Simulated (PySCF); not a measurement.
Point groups of optimised structures. Theory: PBE0/pcSseg-1 in PySCF (dipole) on a GFN2-xTB geometry, gas phase. The symmetry is that of the one conformer found, every atom within 0.08 Å of its image; none is proved a minimum here.

**Question.** What symmetry has `[CH2:1]=[C:2]=[CH:3][CH2:4][C:5](=[O:6])[N:7]([CH3:8])[CH3:9]` with C2–C3–C4–C5 -124°, C3–C4–C5–O6 -100°, C4–C5–N7–C8 176°?

**Answer.** C1; asymmetric top; symmetry number 1; this conformer is chiral (no improper operation); dipole 3.83 D; A, B, C = 2872, 1001, 799.1 MHz.

**Question.** Point group, rotor type and polarity of `[CH3:1][S@@:2](=[O:3])[c:4]1[cH:5][cH:6][cH:7][cH:8][n:9]1` with C1–S2–C4–C5 -116°?

**Answer.** C1; asymmetric top; symmetry number 1; this conformer is chiral (no improper operation); dipole 3.63 D; A, B, C = 3174, 1016, 843.3 MHz.

**Question.** What symmetry has `[CH3:1][CH2:2][CH2:3][P:4]([CH3:5])[CH2:6][CH2:7][PH2:8]` with C1–C2–C3–P4 -175°, C2–C3–P4–C5 -78°, C3–P4–C6–C7 -84°, P4–C6–C7–P8 -34°, C6–C7–P8–H 94° and -174°?

**Answer.** C1; asymmetric top; symmetry number 1; this conformer is chiral (no improper operation); dipole 2.30 D; A, B, C = 1840, 780.2, 646.1 MHz.

**Question.** `[CH3:1][CH:2]([CH3:3])[N+:4](=[O:5])[O-:6]` with C1–C2–N4–O5 -119°: symmetry, top, dipole?

**Answer.** Cs; asymmetric top; symmetry number 1; 2 operations, which sort the 13 atoms into 9 sets; dipole 3.78 D, in the ac plane, which is the mirror; A, B, C = 5245, 2972, 2776 MHz; heavy atoms equivalent by symmetry: C1/C3.

**Question.** `[CH3:1][CH:2]([CH3:3])[SiH2:4][C@H:5]([Cl:6])[CH2:7][SiH3:8]` with C1–C2–Si4–C5 -62°, C2–Si4–C5–Cl6 -65°, Si4–C5–C7–Si8 170°: symmetry, top, dipole?

**Answer.** C1; near-prolate asymmetric top; symmetry number 1; this conformer is chiral (no improper operation); dipole 1.82 D; A, B, C = 2420, 513.7, 489.3 MHz.

**Question.** What symmetry has `[SH:1][Si:2]([Cl:3])([Cl:4])[Cl:5]`?

**Answer.** Cs; asymmetric top; symmetry number 1; 2 operations, which sort the 6 atoms into 5 sets; dipole 1.00 D, in the ab plane, which is the mirror; A, B, C = 1330, 1295, 1281 MHz; heavy atoms equivalent by symmetry: Cl3/Cl5.

**Question.** What symmetry has `[CH:1]1=[CH:2][CH2:3][C:4]([c:5]2[cH:6][cH:7][cH:8][cH:9][cH:10]2)=[CH:11]1` with C3–C4–C5–C6 180°?

**Answer.** Cs; near-prolate asymmetric top; symmetry number 1; 2 operations, which sort the 21 atoms into 20 sets; dipole 0.42 D, in the ab plane, which is the mirror; A, B, C = 3449, 680.8, 570.6 MHz; heavy atoms equivalent by symmetry: none.

Time and hardware: 7 timed runs behind this (PBE0/pcSseg-1 NMR shielding; inputs of 6 to 24 atoms) took 11 to 82 s of wall time each (median 49 s), on one thread of Arm Neoverse N1 or Arm Neoverse V1 (where recorded). Some hosts were shared with other jobs, which can slow a run.
